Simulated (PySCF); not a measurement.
**The 13-electron isoelectronic series, spin-free X2C**

Calculated with PySCF 2.14 from differences of total energies of unrestricted determinants, without spin-orbit coupling. Each ion has its own even-tempered basis scaled to its charge (16s13p4d4f for the first); frozen: 1s2. Ionisation energies in eV.

```tsv
ion	configuration	UHF	MP2 (outer shells)	CCSD (outer shells)	CCSD(T) (outer shells)	LDA	PBE	PBE0	NIST (with spin-orbit, Breit and QED)
Cm(83+)	[Ne] 3s2 3p1 (2P)	12015.8	12016.7	12016.7	12016.7	12016.5	12019.7	12019.1	12950 ± 190 (t)
Bk(84+)	[Ne] 3s2 3p1 (2P)	12315.4	12316.3	12316.4	12316.4	12316.1	12319.3	12318.7	13300 ± 200 (t)
Cf(85+)	[Ne] 3s2 3p1 (2P)	12619.5	12620.4	12620.4	12620.4	12620.0	12623.4	12622.7	13660 ± 220 (t)
Es(86+)	[Ne] 3s2 3p1 (2P)	12928.0	12928.9	12928.9	12928.9	12928.5	12931.9	12931.2	14030 ± 240 (t)
Fm(87+)	[Ne] 3s2 3p1 (2P)	13241.1	13242.0	13242.0	13242.0	13241.5	13245.0	13244.3	14400 ± 250 (t)
Md(88+)	[Ne] 3s2 3p1 (2P)	13558.7	13559.7	13559.7	13559.7	13559.1	13562.6	13562.0	14800 ± 300 (t)
Lr(90+)	[Ne] 3s2 3p1 (2P)	14208.0	14208.9	14208.9	14208.9	14208.2	14211.9	14211.2	15600 ± 300 (t)
Rf(91+)	[Ne] 3s2 3p1 (2P)	14539.7	14540.6	14540.6	14540.6	14539.8	14543.6	14542.9	16000 ± 300 (t)
Db(92+)	[Ne] 3s2 3p1 (2P)	14876.1	14877.1	14877.1	14877.1	14876.2	14880.0	14879.4	16400 ± 400 (t)
```

Question: Interpolate the row of No(89+).

Answer: configuration [Ne] 3s2 3p1 (2P); UHF 13881.0; MP2 (outer shells) 13881.9; CCSD (outer shells) 13881.9; CCSD(T) (outer shells) 13881.9; LDA 13881.3; PBE 13884.9; PBE0 13884.3; NIST (with spin-orbit, Breit and QED) 15200 ± 300 (t).

Each ion has its own basis, which adds noise of up to about 0.1 % along the series.

NIST values marked (s) are semi-empirical, (t) theoretical. Open shells are high-spin determinants of the terms that Hund's rules give.

Spin-orbit coupling of the open shells is absent from the calculated values and included in NIST's; it grows fast with Z.
